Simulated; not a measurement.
```yaml
crystal:
  periodic: [false, false, false]
  atoms:
    - {symbol: Cs, position_ang: [0.326341, -4.844230, -4.831771]}
    - {symbol: Cl, position_ang: [-0.224523, -4.940938, -1.691074]}
    - {symbol: Cs, position_ang: [0.424708, -5.004434, 1.629502]}
    - {symbol: Cl, position_ang: [-0.024725, -4.818975, 4.803050]}
    - {symbol: Cl, position_ang: [-0.178812, -1.696265, -4.912356]}
    - {symbol: Cs, position_ang: [-1.018239, -1.607039, -1.589258]}
    - {symbol: Cl, position_ang: [0.052146, -1.647364, 1.629991]}
    - {symbol: Cs, position_ang: [-0.390675, -1.634497, 4.980846]}
    - {symbol: Cs, position_ang: [0.401738, 1.636160, -4.977864]}
    - {symbol: Cl, position_ang: [-0.075317, 1.646900, -1.632131]}
    - {symbol: Cs, position_ang: [1.006166, 1.604619, 1.583394]}
    - {symbol: Cl, position_ang: [0.198989, 1.697325, 4.913689]}
    - {symbol: Cl, position_ang: [0.045035, 4.821069, -4.797782]}
    - {symbol: Cs, position_ang: [-0.446900, 5.003414, -1.630073]}
    - {symbol: Cl, position_ang: [0.213762, 4.938944, 1.688206]}
    - {symbol: Cs, position_ang: [-0.309673, 4.845291, 4.833630]}
basis:
  gaussian: {orbitals: def2-TZVP, initial_orbitals: start.molden}
hamiltonian: {xc: pbe0, dispersion: d4}
scf: {omitted_lower_state_checks: [starts]}
output: {orbitals: {seedname: orbitals}}
```

The file start.molden holds the orbitals of an earlier run on this structure, at another level or in another basis.

```sh
$ dft run in.yaml --threads 4 --pin off --events-out ev --progress --plain --max-ram 6963MiB
```

Question: Does this run fit into the memory that it is given?

Answer: No. It has 528 basis functions, and the program plans for 8 GiB where 7 GiB are given.

Timing: the PBE0-D4/def2-TZVP single point behind this (16 atoms in its input) lasted 19 s of wall time on 4 threads of Arm Neoverse V2. The host was shared, so the time is rough. The program was a development build.
